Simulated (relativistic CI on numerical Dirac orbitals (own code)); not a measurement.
# Forbidden transitions in Fm76+

Method of calculation: Dirac-Coulomb-Breit CI, orbitals from a KLI potential per configuration, model QED (radiative potential, 1s self-energy scaled to tabulated hydrogen-like ionisation energies), unscaled Slater integrals (own radial code, finite nucleus).

Configuration list (outside the closed core [Ne]): 3s2.3p6.3d6, 3s2.3p5.3d7, 3s2.3p4.3d8, 3s.3p6.3d7, 3p6.3d8, 3s.3p5.3d8, 3s2.3p6.3d5.4s, 3s2.3p6.3d5.4p, 3s2.3p4.3d7.4s, 3s2.3p6.3d5.4d, 3s2.3p5.3d6.4s, 3s2.3p6.3d5.4f, 3s2.3p6.3d4.4s2, 3s.3p6.3d6.4s, 3s2.3p6.3d5.5s, 3s2.3p5.3d5.4s2. Levels of other configurations are missing.

| λ vac (nm) | Lower | Upper | Type | A (s⁻¹) | E lower (Ry) | E upper (Ry) |
| --- | --- | --- | --- | --- | --- | --- |
| 3.7471 | 3s2.3p6.3d6 3F_4 [1] | 3s2.3p6.3d6 3F_3 [13] | M1 | 2.19e+07 | 0.0000 | 24.3191 |
| 3.9026 | 3s2.3p6.3d6 3P_2 [2] | 3s2.3p6.3d6 3F_3 [13] | M1 | 3.19e+07 | 0.9686 | 24.3191 |
| 4.0438 | 3s2.3p6.3d6 5D_1 [6] | 3s2.3p6.3d6 3D_1 [23] | M1 | 1.18e+08 | 21.3033 | 43.8385 |
| 4.0476 | 3s2.3p6.3d6 3F_4 [1] | 3s2.3p6.3d6 3D_3 [10] | M1 | 5.36e+07 | 0.0000 | 22.5140 |
| 4.0524 | 3s2.3p6.3d6 3G_5 [8] | 3s2.3p6.3d6 1G_4 [24] | M1 | 1.27e+08 | 21.4387 | 43.9256 |
| 4.1286 | 3s2.3p6.3d6 5D_4 [4] | 3s2.3p6.3d6 5D_3 [19] | M1 | 1.32e+08 | 20.6721 | 42.7440 |
| 4.1363 | 3s2.3p6.3d6 5D_3 [5] | 3s2.3p6.3d6 5D_3 [19] | M1 | 1.65e+08 | 20.7130 | 42.7440 |
| 4.1733 | 3s2.3p6.3d6 3F_2 [9] | 3s2.3p6.3d6 3F_2 [25] | M1 | 1.09e+08 | 22.3642 | 44.1998 |
| 4.1992 | 3s2.3p6.3d6 5D_4 [4] | 3s2.3p6.3d6 3H_4 [18] | M1 | 3.24e+08 | 20.6721 | 42.3733 |
| 4.2079 | 3s2.3p6.3d6 3H_6 [7] | 3s2.3p6.3d6 1I_6 [21] | M1 | 9.64e+07 | 21.3535 | 43.0095 |
| 4.2245 | 3s2.3p6.3d6 3G_5 [8] | 3s2.3p6.3d6 1I_6 [21] | M1 | 4.03e+07 | 21.4387 | 43.0095 |
| 4.2506 | 3s2.3p6.3d6 3F_4 [1] | 3s2.3p6.3d6 3G_5 [8] | M1 | 5.08e+07 | 0.0000 | 21.4387 |
| 4.2514 | 3s2.3p6.3d6 3H_6 [7] | 3s2.3p6.3d6 3H_5 [20] | M1 | 1.32e+08 | 21.3535 | 42.7882 |
| 4.2591 | 3s2.3p6.3d6 3P_2 [2] | 3s2.3p6.3d6 3F_2 [9] | M1 | 1.47e+08 | 0.9686 | 22.3642 |
| 4.2683 | 3s2.3p6.3d6 3G_5 [8] | 3s2.3p6.3d6 3H_5 [20] | M1 | 6.56e+07 | 21.4387 | 42.7882 |
| 4.2727 | 3s2.3p6.3d6 3F_2 [9] | 3s2.3p6.3d6 3F_3 [22] | M1 | 6.94e+07 | 22.3642 | 43.6916 |
| 4.2974 | 3s2.3p6.3d6 5D_3 [5] | 3s2.3p6.3d6 5D_2 [16] | M1 | 3.97e+08 | 20.7130 | 41.9178 |
| 4.3001 | 3s2.3p6.3d6 1D_2 [15] | 3s2.3p6.3d6 3F_2 [26] | M1 | 1.21e+08 | 24.3813 | 45.5732 |
| 4.3030 | 3s2.3p6.3d6 3D_3 [10] | 3s2.3p6.3d6 3F_3 [22] | M1 | 1.12e+08 | 22.5140 | 43.6916 |
| 4.3251 | 3s2.3p6.3d6 3P_0 [3] | 3s2.3p6.3d6 3P_1 [14] | M1 | 1.11e+08 | 3.2632 | 24.3324 |
| 4.3529 | 3s2.3p6.3d6 3G_5 [8] | 3s2.3p6.3d6 3H_4 [18] | M1 | 5.99e+07 | 21.4387 | 42.3733 |
| 4.3629 | 3s2.3p6.3d6 5D_1 [6] | 3s2.3p6.3d6 5D_0 [17] | M1 | 5.90e+08 | 21.3033 | 42.1903 |
| 4.3995 | 3s2.3p6.3d6 3F_4 [1] | 3s2.3p6.3d6 5D_3 [5] | M1 | 2.09e+08 | 0.0000 | 20.7130 |
| 4.4082 | 3s2.3p6.3d6 3F_4 [1] | 3s2.3p6.3d6 5D_4 [4] | M1 | 2.41e+08 | 0.0000 | 20.6721 |
| 4.4205 | 3s2.3p6.3d6 5D_1 [6] | 3s2.3p6.3d6 5D_2 [16] | M1 | 1.29e+08 | 21.3033 | 41.9178 |
| 4.4714 | 3s2.3p6.3d6 3F_2 [9] | 3s2.3p6.3d6 5D_3 [19] | M1 | 6.09e+07 | 22.3642 | 42.7440 |
| 4.4813 | 3s2.3p6.3d6 3P_2 [2] | 3s2.3p6.3d6 5D_1 [6] | M1 | 2.82e+08 | 0.9686 | 21.3033 |
| 4.6153 | 3s2.3p6.3d6 3P_2 [2] | 3s2.3p6.3d6 5D_3 [5] | M1 | 7.44e+07 | 0.9686 | 20.7130 |
| 4.6479 | 3s2.3p6.3d6 1G_4 [12] | 3s2.3p6.3d6 3F_3 [22] | M1 | 6.76e+07 | 24.0858 | 43.6916 |
| 4.8724 | 3s2.3p6.3d6 1G_4 [12] | 3s2.3p6.3d6 3H_5 [20] | M1 | 3.87e+07 | 24.0858 | 42.7882 |

Terms are leading LS components. Brackets give the number of a level in order of energy, since labels repeat. The list gives strong lines, with weight on those to low levels, among the lowest 200 of 2758 levels, so that lines to higher ones, which can be the strongest, are missing. Levels whose partners in the same complex of configurations lie outside the list can be far off, and so can their lines. Rates are taken at the computed energies, electric ones in the length gauge.

At this charge energies of transitions that change n are usually good to better than 1 %, and those within a shell (Δn = 0) to a few per cent.

LS names give the leading component of a level, which can be under half, so a name can repeat, a term be missing and a line seem to break the LS rules.

Timing: the run behind this took 1.7 s on one thread (processor not recorded).
